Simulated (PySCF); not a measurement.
CH7NO3Si, singlet, at a GFN2-xTB geometry; M062X/6-31G, ddCOSMO(dimethylsulfoxide) run with PySCF.

PySCF was given this input:
```python
from pyscf import gto, scf, dft, solvent

mol = gto.M(
    atom='''
C     2.359923    0.006297   -0.302296
N     1.047278    0.391324   -0.771471
Si   -0.415975   -0.007127    0.044202
O    -0.249848    0.328059    1.633025
O    -1.637300    0.906949   -0.513175
O    -0.833048   -1.562791   -0.215314
H     2.589805   -1.048315   -0.493424
H     2.412878    0.180027    0.770720
H     3.118894    0.621212   -0.788976
H     1.002658    0.360063   -1.778676
H     0.340559   -0.205548    2.155112
H    -1.614243    1.838742   -0.318292
H    -1.755821   -1.801188   -0.187505
''',
    basis='6-31g',
    charge=0,
    spin=0,
    verbose=4,
)

mf = dft.RKS(mol)
mf.xc = 'm062x'
mf = mf.ddCOSMO()
mf.with_solvent.eps = 46.826
mf.kernel()
```

It wrote (shortened):

```
PySCF version 2.14.0

[INPUT] verbose = 4
[INPUT] num. atoms = 13
[INPUT] num. electrons = 58
[INPUT] charge = 0
[INPUT] spin (= nelec alpha-beta = 2S) = 0
[INPUT] symmetry False subgroup None
[INPUT] Mole.unit = angstrom
[INPUT] Symbol           X                Y                Z      unit          X                Y                Z       unit  Magmom
[INPUT]  1 C      2.359923000000   0.006297000000  -0.302296000000 AA    4.459608145062   0.011899605406  -0.571256648552 Bohr   0.0
[INPUT]  2 N      1.047278000000   0.391324000000  -0.771471000000 AA    1.979068596282   0.739495185969  -1.457868903044 Bohr   0.0
[INPUT]  3 Si    -0.415975000000  -0.007127000000   0.044202000000 AA   -0.786078824666  -0.013468078090   0.083529674158 Bohr   0.0
[INPUT]  4 O     -0.249848000000   0.328059000000   1.633025000000 AA   -0.472144292770   0.619941662699   3.085970004568 Bohr   0.0
[INPUT]  5 O     -1.637300000000   0.906949000000  -0.513175000000 AA   -3.094048583750   1.713885218948  -0.969760203974 Bohr   0.0
[INPUT]  6 O     -0.833048000000  -1.562791000000  -0.215314000000 AA   -1.574232568617  -2.953246979935  -0.406884490785 Bohr   0.0
[INPUT]  7 H      2.589805000000  -1.048315000000  -0.493424000000 AA    4.894022166029  -1.981028242273  -0.932436223287 Bohr   0.0
[INPUT]  8 H      2.412878000000   0.180027000000   0.770720000000 AA    4.559678591988   0.340201725027   1.456449718725 Bohr   0.0
[INPUT]  9 H      3.118894000000   0.621212000000  -0.788976000000 AA    5.893855471549   1.173920545293  -1.490948558855 Bohr   0.0
[INPUT] 10 H      1.002658000000   0.360063000000  -1.778676000000 AA    1.894749016604   0.680420457589  -3.361210504337 Bohr   0.0
[INPUT] 11 H      0.340559000000  -0.205548000000   2.155112000000 AA    0.643563239256  -0.388429425452   4.072571447764 Bohr   0.0
[INPUT] 12 H     -1.614243000000   1.838742000000  -0.318292000000 AA   -3.050477168496   3.474718793735  -0.601484707640 Bohr   0.0
[INPUT] 13 H     -1.755821000000  -1.801188000000  -0.187505000000 AA   -3.318020813760  -3.403752018853  -0.354333096987 Bohr   0.0

nuclear repulsion = 346.104491418755
number of shells = 46
number of NR pGTOs = 184
number of NR cGTOs = 72
basis = 6-31g
ecp = {}

******** <class 'pyscf.solvent._attach_solvent.ddCOSMORKS'> ********
method = ddCOSMORKS
initial guess = minao
damping factor = 0
level_shift factor = 0
DIIS = <class 'pyscf.scf.diis.CDIIS'>
diis_start_cycle = 1
diis_space = 8
diis_damp = 0
SCF conv_tol = 1e-09
SCF conv_tol_grad = None
SCF max_cycles = 50
direct_scf = True
direct_scf_tol = 1e-13
XC library pyscf.dft.libxc version 7.1.2
    S. Lehtola, C. Steigemann, M. J. T. Oliveira, and M. A. L. Marques,  SoftwareX 7, 1–5 (2018)
XC functionals = m062x
    Y. Zhao and D. G. Truhlar,  Theor. Chem. Acc. 120, 215 (2008)
    Y. Zhao and D. G. Truhlar,  Theor. Chem. Acc. 120, 215 (2008)
radial grids:
    Treutler-Ahlrichs [JCP 102, 346 (1995); DOI:10.1063/1.469408] (M4) radial grids

becke partition: Becke, JCP 88, 2547 (1988); DOI:10.1063/1.454033
pruning grids: <function nwchem_prune>
grids dens level: 3
symmetrized grids: False
atomic radii adjust function: <function treutler_atomic_radii_adjust>
small_rho_cutoff = 0
******** <class 'pyscf.solvent.ddcosmo.ddCOSMO'> ********
lebedev_order = 17 (110 grids per sphere)
lmax = 6
eta = 0.1
eps = 46.826
frozen = False
equilibrium_solvation = False
radial grids:
    Treutler-Ahlrichs [JCP 102, 346 (1995); DOI:10.1063/1.469408] (M4) radial grids

becke partition: Becke, JCP 88, 2547 (1988); DOI:10.1063/1.454033
pruning grids: <function nwchem_prune>
grids dens level: 3
symmetrized grids: False
atomic radii adjust function: <function treutler_atomic_radii_adjust>
Set gradient conv threshold to 3.16228e-05
Initial guess from minao.
tot grids = 158104
tot grids = 158102
ddCOSMO E_diel = -0.000276408659661541
Solvent Energy = -0.000276408659661541
init E= -612.980364711096
  HOMO = -0.277723749559442  LUMO = 0.000582842552385054  gap/eV = 7.57311
ddCOSMO E_diel = -0.0234405869517174
Solvent Energy = -0.0234405869517174
cycle= 1 E= -611.886558873201  delta_E= 1.09  |g|= 0.93  |ddm|= 3.28
  HOMO = -0.263446411778903  LUMO = 0.0964435709569813  gap/eV = 9.79311
ddCOSMO E_diel = -0.013947811693012
Solvent Energy = -0.013947811693012
cycle= 2 E= -611.886584418252  delta_E= -2.55e-05  |g|= 0.974  |ddm|= 1.41
  HOMO = -0.29949612418021  LUMO = 0.0684942972155922  gap/eV = 10.01353
ddCOSMO E_diel = -0.0180852104542332
Solvent Energy = -0.0180852104542332
cycle= 3 E= -612.056861938764  delta_E= -0.17  |g|= 0.0403  |ddm|= 0.696
  HOMO = -0.308120389149752  LUMO = 0.0719143166536595  gap/eV = 10.34127
ddCOSMO E_diel = -0.0180290281072839
Solvent Energy = -0.0180290281072839
cycle= 4 E= -612.057031161203  delta_E= -0.000169  |g|= 0.0315  |ddm|= 0.0575
  HOMO = -0.302340679695351  LUMO = 0.0726705600485149  gap/eV = 10.20458
ddCOSMO E_diel = -0.0180225378172498
Solvent Energy = -0.0180225378172498
cycle= 5 E= -612.057244748201  delta_E= -0.000214  |g|= 0.00219  |ddm|= 0.0255
  HOMO = -0.30261705769524  LUMO = 0.0725630860580169  gap/eV = 10.20917
ddCOSMO E_diel = -0.0180371450807276
Solvent Energy = -0.0180371450807276
cycle= 6 E= -612.0572462414  delta_E= -1.49e-06  |g|= 0.00116  |ddm|= 0.00482
  HOMO = -0.302633250292328  LUMO = 0.0725531602818412  gap/eV = 10.20934
ddCOSMO E_diel = -0.0180387730015086
Solvent Energy = -0.0180387730015086
cycle= 7 E= -612.057246622942  delta_E= -3.82e-07  |g|= 0.000169  |ddm|= 0.00136
  HOMO = -0.302617881200724  LUMO = 0.0725637277124123  gap/eV = 10.20921
ddCOSMO E_diel = -0.0180394070862331
Solvent Energy = -0.0180394070862331
cycle= 8 E= -612.05724663905  delta_E= -1.61e-08  |g|= 4.88e-05  |ddm|= 0.000551
  HOMO = -0.302621781876509  LUMO = 0.0725614429010482  gap/eV = 10.20926
ddCOSMO E_diel = -0.018039774632012
Solvent Energy = -0.018039774632012
cycle= 9 E= -612.057246640016  delta_E= -9.66e-10  |g|= 3.19e-05  |ddm|= 0.000154
  HOMO = -0.302622476775484  LUMO = 0.0725612449871549  gap/eV = 10.20927
ddCOSMO E_diel = -0.018039827433929
Solvent Energy = -0.018039827433929
cycle= 10 E= -612.057246640231  delta_E= -2.15e-10  |g|= 3.59e-06  |ddm|= 3.67e-05
  HOMO = -0.302622061773181  LUMO = 0.0725615603691303  gap/eV = 10.20927
ddCOSMO E_diel = -0.018039825074964
Solvent Energy = -0.018039825074964
Extra cycle  E= -612.057246640234  delta_E= -3.3e-12  |g|= 3.3e-06  |ddm|= 1.01e-05
converged SCF energy = -612.057246640234
```
